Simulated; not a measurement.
Reactions of `ClBCCl`.

Isolated molecules relaxed with PBE0-D4/def2-TZVP; ΔE leaves out vibrations. CCSD(T)/CBS is the MP2 limit (def2-TZVPP, def2-QZVPP) plus CCSD(T) − MP2 in def2-TZVPP, frozen cores. This one scheme is used for every species. Functionals use def2-TZVPP. def2 core potentials past Kr. For Ag, Ga, Zr outer-core shells are correlated without core-valence functions, which leaves a few kJ/mol of doubt a bond. Scalar relativity is left out up to krypton. Each species was taken in one conformer, which may not be the lowest. Close contacts that the SMILES don't draw, and that count in the energies: Cl···B 2.17 Å in `C[SiH2]BCCl`.

```
                                                                    reaction  CCSD/CBS(def2) (kJ/mol)  ωB97M-V (kJ/mol)  B2PLYP (kJ/mol)  PBE-D4 (kJ/mol)
                                `ClBCCl` + `[F][Ag]` → `FB(Cl)CCl` + `[AgH]`                     -142              -149             -155             -162
                                     `ClBCCl` + `N=CF` → `N=C(F)CCl` + `BCl`                       25                25               26               29
                                `ClBCCl` + `[AlH3]` → `[AlH2][BH]Cl` + `CCl`                       29                37               32               28
                             `ClBCCl` + `C=C=C(C)C` → `C=C=C(C)BCl` + `CCCl`                      -37               -38              -40              -38
                               `ClBCCl` + `CC(=N)Cl` → `CC(=N)BCl` + `ClCCl`                       44                50               51               57
                 `ClBCCl` + `CC[N](C)[AlH2]` → `CCN(C)BCl` + `[AlH2][CH2]Cl`                      -47               -47              -45              -43
             `ClBCCl` + `[OH][Ga]([OH])[SH]` → `OB(Cl)CCl` + `[OH][GaH][SH]`                      -94              -104              -95             -102
                             `ClBCCl` + `CC[SiH2]C` → `C[SiH2]BCCl` + `CCCl`                      157               157              158              141
`ClBCCl` + `C#[C][Zr]([OH])([OH])[F]` → `OBCCl` + `C#[C][Zr]([OH])([F])[Cl]`                      -91               -93              -93              -92
                                     `ClBCCl` + `N=C=O` → `O=C=NBCl` + `CCl`                     -106              -105             -111             -103
```

Problem. Give the CCSD(T)/CBS values in the same order. (Best estimate.)

Solution. The calculation gave: -147, 25, 30, -38, 46, -47, -94, 153, -91, -104 kJ/mol.

Largest T1 diagnostic: 0.026, for `[AgH]`, so its coupled-cluster energy is less sure.

Wall times of runs on species here (2 to 15 atoms): PBE-D4/def2-TZVPP single point (29 runs), 0.4 to 20 s each on 2 to 4 threads, plus one NVIDIA H100 GPU for one of the runs; wB97M-V/def2-TZVPP single point (29 runs), 1.4 to 24 s each on 2 to 4 threads, plus one NVIDIA H100 GPU for one of the runs; PBE0-D4/def2-TZVP relaxation (29 runs), 1.1 s to 1.7 min each on 2 to 4 threads, plus one NVIDIA H100 GPU for one of the runs; PBE0-D4/def2-TZVP vibrational analysis (26 runs), 3.1 s to 4 min each on 2 to 4 threads. They ran on various AMD EPYC, Arm Neoverse and Intel Xeon processors (where recorded). Some hosts and some GPUs were shared, so the times are rough. The program was a development build.
